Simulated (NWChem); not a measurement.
Molecule: BNH₆O₂; SMILES of its parts N.OBO

```xyz
10

B      0.0396    -0.2003    -0.4276
H     -0.0269    -0.0827    -1.6584
O      1.3424    -0.4478     0.0917
H      1.2801    -1.1894     0.7004
O     -0.9971    -0.9647     0.1871
H     -1.5305    -1.4069    -0.4750
N     -0.2540     1.4006     0.0970
H     -1.1192     1.7864    -0.2799
H      0.5270     1.9974    -0.1744
H     -0.3129     1.3929     1.1167
```
Atoms are numbered in this order, from 1.

Results from NWChem. Pople sets run with spherical d functions. Geometry: optimised at PBE0/def2-SVP.

Estimate the computed values for PBE/6-31G*. Quantities: highest occupied level (eV); orbital gap (eV); dipole (D).


| Quantity | Result |
|---|---|
| highest occupied level (eV) | -4.90 |
| orbital gap (eV) | 5.64 |
| dipole (D) | 3.88 |
